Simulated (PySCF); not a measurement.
Isomers of C5H9FS2Si, mass 179.990 u with the commonest isotopes. Theory: PBE0/pcSseg-1 in PySCF (dipole) on a GFN2-xTB geometry, gas phase. One conformer each, none proved a minimum here; rigid rotors.

Question: Order these by rotational constant A, smallest first.
A. `[CH3:1]/[C:2](=[CH:3]\[F:4])[SiH:5]1[S:6][CH2:7][CH2:8][S:9]1` with C1–C2–Si5–S6 180°, C2–Si5–S6–C7 -139°, Si5–S6–C7–C8 47°, S6–C7–C8–S9 -60°, C7–C8–S9–Si5 37°
B. `[CH3:1][S:2][C@@H:3]1[CH2:4][Si@@H:5]([F:6])[CH2:7][C:8]1=[S:9]` with C1–S2–C3–C4 -165°, S2–C3–C4–Si5 -79°, C3–C4–Si5–F6 -133°, C4–Si5–C7–C8 2°, Si5–C7–C8–S9 -163°
C. `[CH2:1]=[CH:2][C@@H:3]1[SiH2:4][S:5][CH2:6][S:7][C@@H:8]1[F:9]` with C1–C2–C3–Si4 -104°, C2–C3–Si4–S5 180°, C3–Si4–S5–C6 49°, Si4–S5–C6–S7 -63°, S5–C6–S7–C8 72°

Answer: C (1400 MHz), B (1474 MHz), A (1606 MHz).

Question: Order these by rotational constant C, smallest first.
A. `[CH3:1]/[C:2](=[CH:3]\[F:4])[SiH:5]1[S:6][CH2:7][CH2:8][S:9]1` with C1–C2–Si5–S6 180°, C2–Si5–S6–C7 -139°, Si5–S6–C7–C8 47°, S6–C7–C8–S9 -60°, C7–C8–S9–Si5 37°
B. `[CH3:1][S:2][C@@H:3]1[CH2:4][Si@@H:5]([F:6])[CH2:7][C:8]1=[S:9]` with C1–S2–C3–C4 -165°, S2–C3–C4–Si5 -79°, C3–C4–Si5–F6 -133°, C4–Si5–C7–C8 2°, Si5–C7–C8–S9 -163°
C. `[CH2:1]=[CH:2][C@@H:3]1[SiH2:4][S:5][CH2:6][S:7][C@@H:8]1[F:9]` with C1–C2–C3–Si4 -104°, C2–C3–Si4–S5 180°, C3–Si4–S5–C6 49°, Si4–S5–C6–S7 -63°, S5–C6–S7–C8 72°

Answer: A (533.0 MHz), B (561.3 MHz), C (636.8 MHz).

Question: Order these by rotational constant B, smallest first.
A. `[CH3:1]/[C:2](=[CH:3]\[F:4])[SiH:5]1[S:6][CH2:7][CH2:8][S:9]1` with C1–C2–Si5–S6 180°, C2–Si5–S6–C7 -139°, Si5–S6–C7–C8 47°, S6–C7–C8–S9 -60°, C7–C8–S9–Si5 37°
B. `[CH3:1][S:2][C@@H:3]1[CH2:4][Si@@H:5]([F:6])[CH2:7][C:8]1=[S:9]` with C1–S2–C3–C4 -165°, S2–C3–C4–Si5 -79°, C3–C4–Si5–F6 -133°, C4–Si5–C7–C8 2°, Si5–C7–C8–S9 -163°
C. `[CH2:1]=[CH:2][C@@H:3]1[SiH2:4][S:5][CH2:6][S:7][C@@H:8]1[F:9]` with C1–C2–C3–Si4 -104°, C2–C3–Si4–S5 180°, C3–Si4–S5–C6 49°, Si4–S5–C6–S7 -63°, S5–C6–S7–C8 72°

Answer: A (652.1 MHz), B (743.8 MHz), C (847.3 MHz).

| SMILES | point group | Ia (u·Å²) | Ib (u·Å²) | Ic (u·Å²) | κ | μa (D) | μb (D) | μc (D) |
| --- | --- | --- | --- | --- | --- | --- | --- | --- |
| CS[C@@H]1C[Si@@H](F)CC1=S | C1 | 342.88 | 679.42 | 900.33 | -0.60 | 0.76 | 1.93 | 0.02 |
| C/C(=C\F)[SiH]1SCCS1 | C1 | 314.75 | 775.01 | 948.24 | -0.78 | 1.57 | 0.07 | 0.20 |
| C=C[C@@H]1[SiH2]SCS[C@@H]1F | C1 | 361.04 | 596.44 | 793.59 | -0.45 | 1.65 | 0.08 | 0.03 |

Timing: 3 timed runs behind this (PBE0/pcSseg-1 NMR shielding; inputs of 18 atoms) took 39 to 97 s of wall time each, on one thread of various Arm Neoverse and Intel Xeon processors. The hosts were shared, so the times are rough.
